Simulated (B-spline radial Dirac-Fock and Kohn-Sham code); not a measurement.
**Scattering functions of Cr**

System: neutral chromium, [Ar] 3d5 4p1 (not the ground configuration).

Input of the calculation (task.json; shells as n, l, electrons):

```json
{"items": [{
  "Z": 24,
  "q": 0,
  "cfg": [[1, 0, 2], [2, 0, 2], [2, 1, 6], [3, 0, 2], [3, 1, 6], [3, 2, 5], [4, 1, 1]],
  "A": 52,
  "rrms": 3.6452,
  "do": ["scatter"],
  "s": [0.0, 0.06, 0.08, 0.1, 0.12, 0.15, 0.18, 0.22, 0.27, 0.34, 0.41, 0.51, 0.63, 0.77, 0.95, 1.17, 1.44, 1.77, 2.18, 2.68, 3.3, 4.06, 5.0],
  "pz": [0, 0.1, 0.2, 0.3, 0.4, 0.5, 0.6, 0.8, 1.0, 1.2, 1.4, 1.6, 1.8, 2.0, 2.5, 3.0, 4.0, 5.0, 7.0, 10.0, 15.0, 20.0, 30.0, 40.0, 60.0, 100.0],
  "hv_scatter": [2000, 5000, 8047.8, 20000, 50000, 100000, 500000, 1000000]
}]}
```

Launch: `python xray_run.py task.json out`

These are calculated numbers from a radial B-spline solver; the model is configuration-average Dirac-Fock orbitals. f₀ is the Fourier transform of the spherical electron density, S the Waller-Hartree incoherent function, and s = sin θ/λ.

```tsv
s (Å⁻¹)	f₀	S
0	24.000	0.000
0.06	22.820	1.537
0.08	22.202	2.131
0.1	21.580	2.712
0.12	20.954	3.309
0.15	19.989	4.225
0.18	18.987	5.129
0.22	17.623	6.273
0.27	15.950	7.596
0.34	13.806	9.265
0.41	11.990	10.743
0.51	10.005	12.539
0.63	8.421	14.230
0.77	7.297	15.678
0.95	6.384	17.013
1.17	5.491	18.257
1.44	4.446	19.471
1.77	3.330	20.581
2.18	2.357	21.489
2.68	1.706	22.153
3.3	1.338	22.658
4.06	1.115	23.078
5	0.913	23.434
```

f₀ starts at the number of electrons, 24, and has fallen to half at s ≈ 0.41 Å⁻¹. The sum of ⟨r²⟩ over the electrons is 58.51 bohr². It fixes the forward electron scattering factor, f_e(0) = (a₀/3)Σ⟨r²⟩ = 10.321 Å.
